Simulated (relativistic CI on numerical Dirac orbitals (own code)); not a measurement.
**Radial parameters of Ra40+**

Calculated at this level of theory: Dirac-Coulomb-Breit CI, separate exchange-only KLI orbitals for each configuration, QED by a radiative potential, unscaled Slater integrals (own radial code, finite nucleus).

Slater integrals F^k, G^k are unscaled and averaged over j, outside the closed core [Ar] 3d10; ζ comes from projecting the Hamiltonian with its Breit term on Σ l·s of the shell.

- 4s2.4p6.4d10.4f2: F^2(4f,4f) = 328440, F^4(4f,4f) = 215190, F^6(4f,4f) = 157730, ζ(4f) = 26054 cm⁻¹; <r>(4f) = 0.3231, <r^2>(4f) = 0.1187 (bohr units).
- 4s2.4p6.4d9.4f3: ζ(4d) = 132250, F^2(4f,4f) = 327910, F^4(4f,4f) = 214830, F^6(4f,4f) = 157460, F^2(4d,4f) = 291480, F^4(4d,4f) = 189400, G^1(4d,4f) = 297490, G^3(4d,4f) = 205640, G^5(4d,4f) = 151240, ζ(4f) = 25854 cm⁻¹; <r>(4d) = 0.3457, <r^2>(4d) = 0.1368, <r>(4f) = 0.3236, <r^2>(4f) = 0.1191 (bohr units).
- 4s2.4p6.4d10.4f.5s: ζ(4f) = 26521, G^3(4f,5s) = 41948 cm⁻¹; <r>(4f) = 0.321, <r^2>(4f) = 0.1171, <r>(5s) = 0.582, <r^2>(5s) = 0.3782 (bohr units).

Averages of the first 10 configurations, taken without configuration mixing, which lowers the lowest level and can move excited configurations by several eV; other configurations of the list can lie among them:

| Configuration | Parity | States | Average energy above the lowest level (eV) |
| --- | --- | --- | --- |
| 4s2.4p6.4d10.4f2 | even | 91 | 16.9 |
| 4s2.4p6.4d9.4f3 | odd | 3640 | 320.7 |
| 4s2.4p6.4d10.4f.5s | odd | 28 | 357.3 |
| 4s2.4p5.4d10.4f3 | even | 2184 | 658.7 |
| 4s2.4p6.4d10.4f.5p | even | 84 | 477.3 |
| 4s2.4p6.4d10.5s2 | even | 1 | 712.7 |
| 4s.4p6.4d10.4f3 | odd | 728 | 949.6 |
| 4s2.4p6.4d10.5s.5p | odd | 12 | 828.9 |
| 4s2.4p6.4d10.4f.5d | odd | 140 | 618.1 |
| 4s2.4p6.4d9.4f2.5s | even | 1820 | 657.7 |

Time and hardware: the calculation behind this took 3.4 s on one thread (processor not recorded).
